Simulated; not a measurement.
Reaction (redistribution): `B[SiH2]N=C` + `[NH2][GeH2][CH2]Cl` → `B[CH2][GeH2][NH2]` + `C=N[SiH2]Cl`

Calculated with an electronic-structure code (gas phase, PBE0-D4/def2-TZVP geometries, no zero-point term in ΔE). CCSD(T)/CBS is the MP2 limit (def2-TZVPP, def2-QZVPP) plus CCSD(T) − MP2 in def2-TZVPP, frozen cores. Functionals use def2-TZVPP. B3LYP here is the variant with VWN-RPA as its local correlation; programs differ in this. For Ge outer-core shells are correlated without core-valence functions, which leaves a few kJ/mol of doubt a bond. Scalar relativity is left out up to krypton. Each species was taken in one conformer, which may not be the lowest.

`B[SiH2]N=C`:

```xyz
10

B    -1.719    0.936    0.717
Si    0.232    0.603    0.399
N     0.587   -1.085    0.119
C     1.114   -1.533   -0.931
H    -2.088    2.056    0.924
H    -2.542    0.071    0.715
H     0.983    1.007    1.623
H     0.712    1.460   -0.737
H     1.298   -2.608   -1.044
H     1.423   -0.907   -1.785
```

`[NH2][GeH2][CH2]Cl`:

```xyz
10

N     0.874    1.588   -0.058
Ge   -0.504    0.495    0.461
C    -0.263   -1.377   -0.125
Cl   -0.009   -1.419   -1.890
H     1.040    1.578   -1.056
H     1.749    1.403    0.413
H    -1.793    1.024   -0.182
H    -0.566    0.527    1.999
H     0.610   -1.832    0.341
H    -1.138   -1.987    0.097
```

`B[CH2][GeH2][NH2]`:

```xyz
12

B     1.324    0.891   -1.062
C     0.989    0.648    0.405
Ge   -0.893    0.045    0.125
N    -0.925   -1.748    0.532
H     1.122    1.962   -1.563
H     1.698   -0.009   -1.758
H     1.460   -0.210    0.887
H     0.938    1.513    1.065
H    -1.809    0.937    0.994
H    -1.348    0.153   -1.343
H    -1.750   -2.229    0.202
H    -0.806   -1.953    1.515
```

`C=N[SiH2]Cl`:

```xyz
8

C    -0.252    0.818   -1.272
N     0.076    0.881   -0.060
Si    0.238   -0.416    1.061
Cl   -0.175   -2.263    0.232
H    -0.489   -0.120   -1.794
H    -0.316    1.732   -1.872
H     1.636   -0.439    1.539
H    -0.719   -0.193    2.164
```

```json
{"level": "PBE0-D4", "ΔE (eV)": "-2.36"}
{"level": "B3LYP-D4", "ΔE (eV)": "-2.35"}
{"level": "ωB97X-V", "ΔE (eV)": "-2.33"}
{"level": "B2PLYP", "ΔE (eV)": "-2.39"}
{"level": "PBE", "ΔE (eV)": "-2.30"}
{"level": "B3LYP", "ΔE (eV)": "-2.33"}
{"level": "HF/def2-QZVPP", "ΔE (eV)": "-2.34"}
{"level": "MP2/CBS(def2)", "ΔE (eV)": "-2.54"}
```

Task: What does CCSD(T)/CBS give? (Estimate.)

Result: Computed: -2.39 eV. The listed levels differ from it by 0.03, 0.04, 0.06, 0.00, 0.09, 0.06, 0.05, -0.15 eV.

Largest T1 diagnostic among the species: 0.013.

From PBE to PBE0 (25 % exact exchange), in def2-TZVPP and without D4, ΔE moves by −0.06 eV.

CCSD(T)/CBS has its own doubt, a few kJ/mol and more with outer-core shells, so smaller differences from it don't rank the levels.

Wall times of runs on species here (8 to 12 atoms): PBE0-D4/def2-TZVPP single point (4 runs), 2.7 to 3.5 s each on 2 to 4 threads; B3LYP-D4/def2-TZVPP single point (4 runs), 4.2 to 5.5 s each on 2 to 4 threads; wB97X-V/def2-TZVPP single point (4 runs), 7 to 9.5 s each on 2 to 4 threads; PBE0-D4/def2-TZVP relaxation (4 runs), 25 to 37 s each on 2 to 4 threads; CCSD(T)/def2-TZVPP single point (4 runs), 60 s to 3.4 min each on 2 to 4 threads; PBE0-D4/def2-TZVP vibrational analysis (2 runs), 1.8 to 2 min each on 2 threads. They ran on AMD EPYC 7B13 or Arm Neoverse V1. The hosts were shared, so the times are rough. The program was a development build.
